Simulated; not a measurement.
**What each rung costs, and what it gives**

The pair of C₂H₂ (SMILES C#C, atoms 1–4) and SiH₄O (SMILES [SiH3]O, atoms 5–10), both closed shells, in one local arrangement (a lower one may exist), relaxed at PBE0-D4/def2-TZVP:

```xyz
10
angstrom
C 0.2966 -0.0849 -2.2657
C 0.3350 -0.4302 -3.4125
H 0.2631 0.2246 -1.2416
H 0.3682 -0.7388 -4.4307
Si -0.3830 -0.1362 2.0872
O 0.2063 0.8029 0.8591
H -1.4504 0.5737 2.8414
H -0.9330 -1.3434 1.4323
H 0.6940 -0.5118 3.0418
H 0.6032 1.6440 1.0887
```

Interaction energies are counterpoise-corrected; the time is that of the whole pair.

Computed with an electronic-structure code (basis: as named in each row); correlated methods freeze the cores. B3LYP uses VWN-RPA correlation. Extrapolation: Hartree–Fock as exp(−7.88 √X), correlation as X^−2.97.

Times are rough, for one single point on 4 threads of a shared host (Arm Neoverse V2).

The estimate by CCSD(T) at an estimated basis limit (MP2 extrapolated from triple and quadruple zeta, plus CCSD(T) − MP2 in triple zeta) is -2.62 kcal/mol.

| method | basis | time (s) | interaction energy (kcal/mol) | method less estimate |
| --- | --- | --- | --- | --- |
| HF | STO-3G | under 1 | -1.13 | 1.49 |
| SPW92 | def2-SVP | under 1 | -4.38 | -1.76 |
| PBE-D4 | STO-3G | under 1 | -3.53 | -0.90 |
| B3LYP-D4 | 6-31G | under 1 | -4.51 | -1.89 |
| PBE-D4 | def2-SVP | under 1 | -3.21 | -0.59 |
| PBE0-D4 | def2-SVP | under 1 | -3.35 | -0.73 |
| PBE-D4 | def2-TZVPPD | 2 | -2.78 | -0.16 |
| revPBE-D4 | def2-TZVPPD | 2 | -2.39 | 0.24 |
| CCSD(T) | def2-SVP | 2 | -2.07 | 0.56 |
| BLYP-D4 | def2-TZVPPD | 2 | -2.52 | 0.11 |
| wB97M-V | def2-SVP | 2 | -3.03 | -0.41 |
| PBE0-D4 | def2-TZVPPD | 2 | -2.86 | -0.23 |
| B3LYP-D4 | def2-TZVPPD | 2 | -2.79 | -0.16 |
| HSE06-D4 | def2-TZVPPD | 2 | -2.86 | -0.23 |
| r2SCAN-D4 | def2-TZVPPD | 4 | -2.44 | 0.18 |
| B2PLYP | def2-TZVPPD | 6 | -2.10 | 0.52 |
| wB97X-V | def2-TZVPPD | 6 | -2.55 | 0.08 |
| B97M-V | def2-TZVPPD | 7 | -2.52 | 0.10 |
| wB97M-V | def2-TZVPPD | 8 | -2.52 | 0.10 |
| MP2 | def2-QZVPPD | 17 | -2.50 | 0.12 |
| CCSD(T) | def2-TZVPPD | 110 | -2.39 | 0.23 |

T1 diagnostic: at most 0.014.
